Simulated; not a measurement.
Reactions of C₃H₈SSi, SMILES `C=C([SiH3])SC`.

Computed with an electronic-structure code on PBE0-D4/def2-TZVP structures; ΔE is electronic, products minus reactants. CCSD(T)/CBS is the MP2 limit (def2-TZVPP, def2-QZVPP) plus CCSD(T) − MP2 in def2-TZVPP, frozen cores. This one scheme is used for every species. Functionals use def2-TZVPP. One conformer a species, not always the lowest.

```json
{"reaction": "`C=C([SiH3])SC` + `CC1N[SiH2]1` → `CC1[SiH2]N1[SiH3]` + `C=CSC`", "HF/CBS(def2) (kJ/mol)": "-89", "ωB97X-V (kJ/mol)": "-67", "CCSD(T)/CBS(def2) (kJ/mol)": "-65"}
{"reaction": "`C=C([SiH3])SC` + `BC[SiH2]F` → `BC([SiH3])[SiH2]F` + `C=CSC`", "HF/CBS(def2) (kJ/mol)": "-14", "ωB97X-V (kJ/mol)": "-16", "CCSD(T)/CBS(def2) (kJ/mol)": "-16"}
{"reaction": "`C=C([SiH3])SC` + `SS` → `C=C([SiH3])SS` + CH₃SH", "HF/CBS(def2) (kJ/mol)": "-5", "ωB97X-V (kJ/mol)": "-7", "CCSD(T)/CBS(def2) (kJ/mol)": "-8"}
{"reaction": "`C=C([SiH3])SC` + `FBC[SiH3]` → `FB([SiH3])C[SiH3]` + `C=CSC`", "HF/CBS(def2) (kJ/mol)": "26", "ωB97X-V (kJ/mol)": "22", "CCSD(T)/CBS(def2) (kJ/mol)": "27"}
{"reaction": "`C=C([SiH3])SC` + BH₃ → `BC(=C)SC` + SiH₄", "HF/CBS(def2) (kJ/mol)": "-31", "ωB97X-V (kJ/mol)": "-31", "CCSD(T)/CBS(def2) (kJ/mol)": "-30"}
{"reaction": "`C=C([SiH3])SC` + `NBF` → `C=C([SiH3])NBF` + CH₃SH", "HF/CBS(def2) (kJ/mol)": "6", "ωB97X-V (kJ/mol)": "14", "CCSD(T)/CBS(def2) (kJ/mol)": "20"}
{"reaction": "`C=C([SiH3])SC` + `OB1N[SiH2]1` → `[SiH3]OB1N[SiH2]1` + `C=CSC`", "HF/CBS(def2) (kJ/mol)": "-125", "ωB97X-V (kJ/mol)": "-95", "CCSD(T)/CBS(def2) (kJ/mol)": "-95"}
{"reaction": "`C=C([SiH3])SC` + `COB(O)O` → `COB(O)OC` + `C=C([SiH3])S`", "HF/CBS(def2) (kJ/mol)": "37", "ωB97X-V (kJ/mol)": "48", "CCSD(T)/CBS(def2) (kJ/mol)": "53"}
{"reaction": "`C=C([SiH3])SC` + `O[SiH3]` → `O[SiH2][SiH3]` + `C=CSC`", "HF/CBS(def2) (kJ/mol)": "6", "ωB97X-V (kJ/mol)": "4", "CCSD(T)/CBS(def2) (kJ/mol)": "9"}
{"reaction": "`C=C([SiH3])SC` + H₂ → `C=CSC` + SiH₄", "HF/CBS(def2) (kJ/mol)": "-53", "ωB97X-V (kJ/mol)": "-24", "CCSD(T)/CBS(def2) (kJ/mol)": "-18"}
```

Largest T1 diagnostic: 0.013, for `OB1N[SiH2]1`.

Wall-clock times of runs on species here (2 to 14 atoms): PBE0-D4/def2-TZVPP single point (24 runs), 0.05 to 4.4 s each; CCSD(T)/def2-QZVPP single point (6 runs), 0.15 s to 2.8 min each; PBE0-D4/def2-TZVP relaxation (24 runs), 0.15 to 75 s each; PBE0-D4/def2-TZVP vibrational analysis (18 runs), 0.15 s to 3.5 min each. They ran on 2 to 4 threads of various AMD EPYC, Arm Neoverse and Intel Xeon processors (where recorded). Some hosts were shared with other jobs. The program was a development build.
